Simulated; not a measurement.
Results of a calculation; reference values are marked as such.
Coherent X-ray form factor from a spherical all-electron density. Code: a radial shooting solver on a logarithmic mesh with Libxc functionals. Model: non-relativistic Kohn-Sham, TPSS, spin-polarised, spherical densities, point nucleus; meta-GGA in the generalised Kohn-Sham scheme.

| sin(theta)/lambda (1/angstrom) | f0 (electrons) |
|---|---|
| 0.05 | 93.146 |
| 0.1 | 89.177 |
| 0.15 | 84.712 |
| 0.2 | 80.023 |
| 0.25 | 75.297 |
| 0.3 | 70.807 |
| 0.4 | 62.995 |
| 0.5 | 56.564 |
| 0.6 | 51.106 |
| 0.8 | 42.393 |
| 1 | 35.991 |
| 1.25 | 29.854 |
| 1.5 | 24.769 |
| 2 | 17.472 |

The species is in the configuration that NIST lists as its ground one. Which atom or ion scatters so?

Answer. Neutral americium, [Rn] 5f7 7s2. Extrapolating in s^2 from the first two rows gives f0(0) = 94.5, near the electron count 95; among species with that count, the fall with angle is slower the higher Z, and the table is that of Z = 95; from so few rows the species is fixed only to a neighbour or two.

Time and hardware: the calculation behind this took 3.7 s of wall time on one thread (processor not recorded).
